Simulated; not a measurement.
All-electron atom: Rh15+ in [Ar] 3d10 4s2.

Method: scalar-relativistic Kohn-Sham, PBE, spin-unpolarised, spherical densities, finite nucleus; Fermi nuclear charge, rms radius 4.4945 fm; computed with a radial shooting solver on a logarithmic mesh with Libxc functionals.

Energy parts (eV):
| part | energy |
|---|---|
| total | -127976.351 |
| kinetic | 132620.739 |
| electron-nucleus | -297824.552 |
| Hartree | 40679.437 |
| exchange-correlation | -3451.976 |

Orbitals (lengths in bohr, moments of r in powers of bohr; r(90%) holds 90 % of the orbital's charge):
orbital  occ.  eigenvalue (eV)   <1/r>      <r>  r(90%)
1s          2        -23402.72   47.05  0.03263  0.0585
2s          2        -3697.370   10.66   0.1418   0.219
2p          6        -3351.945   10.33   0.1236   0.201
3s          2        -939.2987   3.746   0.3871   0.570
3p          6        -825.3244   3.576   0.3857   0.580
3d         10        -644.1910   3.361   0.3624   0.572
4s          2        -378.8796   1.634   0.8570    1.22
4p          0        -340.4956   1.543   0.8926    1.28
4d          0        -281.4216   1.400   0.9482    1.38
4f          0        -221.9764   1.159   0.9949    1.48
5s          0        -205.7656  0.9237    1.524    2.12

The highest occupied level is 4s at -378.88 eV. Summed over all electrons, <r^2> = 4.746 bohr^2, which gives a Langevin (diamagnetic) susceptibility term of -3.76 x 10^-6 cm^3/mol. The electron density at the nucleus is 1.24e+05 e/bohr^3 (large components only). The density falls to 0.001 e/bohr^3 at r = 1.77 bohr. For comparison, the ionisation energy in NIST's Atomic Spectra Database is 389.3 eV (theoretical). In exact Kohn-Sham theory the highest level is minus the ionisation energy, but local and semilocal functionals leave it too shallow, through self-interaction and a potential that decays too fast; potentials with the right tail come closer.

The calculation behind this took 0.08 s of wall time on one thread (processor not recorded).
